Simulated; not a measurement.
Reactions of FH5SSi2 (`F[SiH2][SiH2]S`).

Computed with an electronic-structure code on PBE0-D4/def2-TZVP structures; ΔE is electronic, products minus reactants. CBS: MP2 limit from def2 TZ/QZ plus the TZ coupled-cluster correction, frozen cores. This one scheme is used for every species. Double bonds are as drawn, so ΔE can hold a change between cis and trans. DFT in def2-TZVPP. For Se outer-core shells are correlated without core-valence functions, which leaves a few kJ/mol of doubt a bond. Scalar relativity is left out up to krypton. Each species was taken in one conformer, which may not be the lowest.

```tsv
reaction	CCSD(T)/CBS(def2) (kcal/mol)
`F[SiH2][SiH2]S` + `BO` → `BO[SiH2]S` + `F[SiH3]`	?
`F[SiH2][SiH2]S` + `O[SiH2][Si](F)(Cl)Cl` → `O[SiH](F)[SiH2]S` + `F[Si]([SiH3])(Cl)Cl`	-9.0
`F[SiH2][SiH2]S` + `N/C(O)=C\O` → `O[SiH2][SiH2]S` + `N/C(F)=C\O`	10.5
`F[SiH2][SiH2]S` + `BN(C)CN` → `BN(C)[SiH2]S` + `NC[SiH2]F`	-19.9
`F[SiH2][SiH2]S` + `N=C(N)S` → `N=C(S)N[SiH2]F` + `[SiH3]S`	-18.9
`F[SiH2][SiH2]S` + `C[SeH]` → `C[Se][SiH2]S` + `F[SiH3]`	-19.2
`F[SiH2][SiH2]S` + `NBOCCF` → `NBOC[SiH2]F` + `FC[SiH2]S`	1.5
`F[SiH2][SiH2]S` + `NCNCO` → `OCN[SiH2]S` + `NC[SiH2]F`	-25.2
`F[SiH2][SiH2]S` + `COC(C)(O)F` → `CO[SiH2]S` + `CC(O)(F)[SiH2]F`	?
`F[SiH2][SiH2]S` + `CS[SiH](N)F` → `CS[SiH2][SiH2]S` + `N[SiH](F)F`	?
```

Problem. Fill in the missing values. (Estimate.)

Solution. The calculation gave: `F[SiH2][SiH2]S` + `BO` → `BO[SiH2]S` + `F[SiH3]`: -23.7 kcal/mol; `F[SiH2][SiH2]S` + `COC(C)(O)F` → `CO[SiH2]S` + `CC(O)(F)[SiH2]F`: -22.1 kcal/mol; `F[SiH2][SiH2]S` + `CS[SiH](N)F` → `CS[SiH2][SiH2]S` + `N[SiH](F)F`: -8.3 kcal/mol.

Largest T1 diagnostic: 0.014, for `BO`.

Wall times of runs on species here (5 to 14 atoms): PBE0-D4/def2-TZVPP single point (29 runs), 0.55 to 10 s each on 2 to 4 threads, plus one NVIDIA H100 GPU for 2 of the runs; CCSD(T)/def2-TZVPP single point (29 runs), 1.4 s to 15 min each on 2 to 4 threads, plus one NVIDIA H100 GPU for 4 of the runs. They ran on various AMD EPYC, Arm Neoverse and Intel Xeon processors (where recorded). Some hosts and some GPUs were shared, so the times are rough. The program was a development build.
